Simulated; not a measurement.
Reaction (formal exchange of groups at the Se–H bond): `[Cl][SnH2][SeH]` + `CC(C)F` → `C[Se][SnH2][Cl]` + `CCF`

Isolated molecules relaxed with PBE0-D4/def2-TZVP; ΔE leaves out vibrations. CBS: MP2 limit from def2 TZ/QZ plus the TZ coupled-cluster correction, frozen cores. Functionals use def2-TZVPP. B3LYP here is the variant with VWN-RPA as its local correlation; programs differ in this. HSE06 is defined as in plane-wave codes. Elements past krypton have def2 core potentials. For Se, Sn outer-core shells are correlated without core-valence functions, which leaves a few kJ/mol of doubt a bond. Scalar relativity is left out up to krypton. One conformer a species, not always the lowest.

```tsv
level	ΔE (kJ/mol)	difference from CCSD(T)/CBS
LDA (SPW92)	33.8	10.9
PBE-D4	20.3	-2.6
revPBE-D4	18.3	-4.6
BLYP-D4	16.8	-6.1
r2SCAN-D4	25.6	2.7
B97M-V	28.4	5.5
r2SCANh-D4	26.0	3.1
r2SCAN0-D4	26.5	3.6
BHLYP-D4	22.7	-0.2
CAM-B3LYP-D4	26.6	3.7
ωB97X-V	25.6	2.7
ωB97M-V	25.7	2.8
B2PLYP	22.3	-0.6
PBE-QIDH	24.4	1.5
PBE	22.2	-0.7
BLYP	20.2	-2.7
r2SCAN	26.1	3.2
PBE0	24.9	2.0
B3LYP	23.3	0.4
r2SCANh	26.6	3.7
r2SCAN0	27.2	4.3
HSE06	24.6	1.7
BHLYP	26.9	4.0
LC-ωPBE	28.5	5.6
RPA@PBE/def2-TZVPP	21.5	-1.4
HF/def2-SVP	35.5	12.6
MP2/def2-SVP	36.5	13.6
CCSD/def2-SVP	39.6	16.7
CCSD(T)/def2-SVP	39.1	16.2
HF/def2-TZVPP	27.6	4.7
MP2/def2-TZVPP	19.5	-3.4
SCS-MP2/def2-TZVPP	19.7	-3.2
CCSD/def2-TZVPP	24.4	1.5
CCSD(T)/def2-TZVPP	23.0	0.1
HF/def2-QZVPP	27.7	4.8
MP2/def2-QZVPP	19.4	-3.5
SCS-MP2/def2-QZVPP	19.6	-3.3
HF/CBS(def2)	27.7	4.8
MP2/CBS(def2)	19.3	-3.6
CCSD/CBS(def2)	24.3	1.4
CCSD(T)/CBS	22.9	0
```

Largest T1 diagnostic among the species: 0.011.

From BLYP to BHLYP (50 % exact exchange), in def2-TZVPP and without D4, ΔE moves by +6.7 kJ/mol. At CCSD(T), def2-SVP lies +16.2 kJ/mol from the extrapolated value and def2-TZVPP +0.1 kJ/mol. In def2-TZVPP, CCSD(T) changes the Hartree–Fock value by −4.6 kJ/mol (the triples alone add −1.4 kJ/mol) and MP2 changes it by −8.2 kJ/mol.

CCSD(T)/CBS has its own doubt, a few kJ/mol and more with outer-core shells, so smaller differences from it don't rank the levels.

Wall times of runs on species here (6 to 11 atoms): revPBE-D4/def2-TZVPP single point (4 runs), 1.3 to 2.5 s each; PBE0-D4/def2-TZVPP single point (4 runs), 1.6 to 4.2 s each; r2SCAN-D4/def2-TZVPP single point (4 runs), 3 to 6.5 s each; r2SCANh-D4/def2-TZVPP single point (4 runs), 2.7 to 7.5 s each; PBE0-D4/def2-TZVP relaxation (4 runs), 9.5 to 36 s each; PBE0-D4/def2-TZVP vibrational analysis (4 runs), 30 s to 2.9 min each. They ran on 2 to 4 threads of Arm Neoverse V2 (where recorded). Some hosts were shared, so the times are rough. The program was a development build.
